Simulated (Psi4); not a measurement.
C₂H₃ (SMILES [CH-]=C), charge -1, singlet, at a GFN2-xTB geometry (a gas-phase anion, which may not be bound at this level).

Here is a job for Psi4.
```
memory 2 GB

molecule {
-1 1
  C     0.00856514    0.13575372    0.76152728
  C    -0.00697222    0.01624273   -0.56463432
  H     0.02007549   -0.91762162    1.24606451
  H    -0.01955300    0.91982196   -1.20226169
  H    -0.01007999   -0.91417901   -1.22516056
}

set basis cc-pvdz

energy('mp4')
print_variables()
```

Question: What does this run give for the number of basis functions, nuclear repulsion energy?

Answer: 
| Quantity | Value |
|---|---|
| number of basis functions | 43 |
| nuclear repulsion energy | 27.8459 Eh |

The number of basis functions follows from the atoms and the basis set, and the nuclear repulsion energy from the nuclear charges and positions alone. Neither depends on whether the anion is bound.
